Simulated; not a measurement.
All-electron atom: the chlorine ion Cl10+ in [He] 2s2 2p1 3p2 (not the ground configuration).

Calculated with a radial shooting solver on a logarithmic mesh with Libxc functionals: Dirac Kohn-Sham, LDA (Slater exchange, Perdew-Wang correlation), spin-unpolarised, spherical densities, finite nucleus; open shells fill j = l - 1/2 first; Fermi nuclear charge, rms radius 3.3654 fm.

Energy parts (hartree):
part                      energy
total                 -376.39232
kinetic                378.88584
electron-nucleus      -806.18998
Hartree                 66.21833
exchange-correlation   -15.30651

Orbitals (lengths in bohr, moments of r in powers of bohr; <r^-3> diverges for s and p1/2; r(max) is where P^2 peaks):
orbital,occ.,eigenvalue (hartree),<r^4>,r(max),<r^-3>
1s1/2,2,-117.7493,0.0003130,0.05953,-
2s1/2,2,-21.94584,0.05827,0.3379,-
2p1/2,1,-20.45347,0.04094,0.2701,-
2p3/2,0,-20.36608,0.04160,0.2716,137.9
3p1/2,2,-7.64465,1.688,0.8950,-
3p3/2,0,-7.62432,1.706,0.8977,32.04

The highest occupied level is 3p1/2 at -208.02 eV. The configuration is held as typed, so some empty levels lie below it. The density falls to 0.001 e/bohr^3 at r = 2.04 bohr.

Run time: the calculation behind this took 0.06 s of wall time on one thread (processor not recorded).
